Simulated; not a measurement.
Coupled-cluster diagnostics for the cluster Nb₃C₃.

Geometry of the doublet (PBE0-D4/def2-SVP):

Cartesian coordinates in Å:
```
Nb 0.000 2.634 -0.487
Nb 1.058 0.454 0.953
Nb -0.712 0.636 -0.816
C -0.624 -1.734 -0.291
C 0.657 -1.093 -0.209
C -0.380 -0.897 0.849
```

In the def2 sets Nb takes a core potential; there is no spin–orbit coupling. Correlated methods freeze 3 core orbitals; core or outer-core shells of Nb are correlated, in sets that lack core-valence functions. Another isomer (doublet) lies 2.87 eV lower at PBE0-D4/def2-TZVP; other spin states weren't run for this one.

**Question.** Estimate the CCSD(T) correlation energy, the shares of MP2 and (T), T1 and the reference's ⟨S²⟩ for: charge 0, doublet, own geometry in def2-SVP; and the rough time on 4 threads of Arm Neoverse V2 on a shared host.

**Answer.** 
```csv
state,basis,correlation (eV),MP2 share (%),(T) share (%),T1,⟨S²⟩ (pure),wall time,remarks
"charge 0, doublet, own geometry",def2-SVP,-37.698,93.4,7.8,0.093,3.74 (0.75),4.8 min,"large T1, spin-contaminated"
```
Customary marks for T1 are 0.02 (closed shells), 0.045 (open shells) and about 0.05 (3d metals). T1 exceeds 0.02 in 1 of 1 rows and 0.045 in 1; the higher it lies, the less the single-reference result can be trusted.
